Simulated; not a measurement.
All-electron atom: Am III in [Rn] 5f7 (the NIST ground configuration).

Calculated with a radial shooting solver on a logarithmic mesh with Libxc functionals: non-relativistic Kohn-Sham, r2SCAN, spin-polarised, spherical densities, point nucleus; open shells are filled with parallel spins first (spin-orbit coupling, left out, can overturn this in heavy ions); meta-GGA in the generalised Kohn-Sham scheme; relativity is left out, which matters for an element this heavy.

Energy parts (hartree):
part                       energy
total                 -27700.3675
kinetic                27694.9994
electron-nucleus      -65682.2836
Hartree                10746.5587
exchange-correlation    -459.6421

Orbitals (lengths in bohr, moments of r in powers of bohr; r(max) is where P^2 peaks):
orbital	occ.	eigenvalue (hartree)	<r^2>	r(max)
1s up	1	-3950.379	0.0003384	0.01057
1s down	1	-3950.379	0.0003384	0.01057
2s up	1	-691.0699	0.005183	0.05711
2s down	1	-691.0691	0.005183	0.05711
2p up	3	-669.1058	0.003803	0.04420
2p down	3	-669.1052	0.003803	0.04420
3s up	1	-176.6129	0.03105	0.1540
3s down	1	-176.5536	0.03105	0.1540
3p up	3	-165.8196	0.02830	0.1442
3p down	3	-165.7664	0.02829	0.1442
3d up	5	-145.6797	0.02136	0.1124
3d down	5	-145.6429	0.02136	0.1124
4s up	1	-45.75959	0.1376	0.3342
4s down	1	-45.75181	0.1376	0.3343
4p up	3	-40.69367	0.1378	0.3307
4p down	3	-40.68301	0.1378	0.3307
4d up	5	-31.25360	0.1359	0.3179
4d down	5	-31.23502	0.1358	0.3180
4f up	7	-18.18228	0.1257	0.2687
4f down	7	-18.14286	0.1256	0.2689
5s up	1	-10.38360	0.5786	0.6842
5s down	1	-10.20015	0.5735	0.6818
5p up	3	-8.38238	0.6287	0.7036
5p down	3	-8.18689	0.6228	0.7008
5d up	5	-4.86743	0.7763	0.7513
5d down	5	-4.65039	0.7705	0.7476
5f up	7	-0.86503	1.669	0.9083
5f down	0	-0.65463	1.874	0.9062
6s up	1	-1.85390	2.909	1.470
6s down	1	-1.72689	3.102	1.497
6p up	3	-1.29380	3.663	1.609
6p down	3	-1.19815	3.934	1.648

The highest occupied level is 5f up at -23.539 eV. Virial ratio -V/T = 2.00019. The spin density at the nucleus is 0.953 e/bohr^3 (1s 0.003, 2s -0.338, 3s -1.898, 4s 1.482, 5s -7.730, 6s 9.435). The electron density at the nucleus is 6.195e+05 e/bohr^3. The density falls to 0.001 e/bohr^3 at r = 3.68 bohr.

Run time: the calculation behind this took 0.45 s of wall time on one thread (processor not recorded).
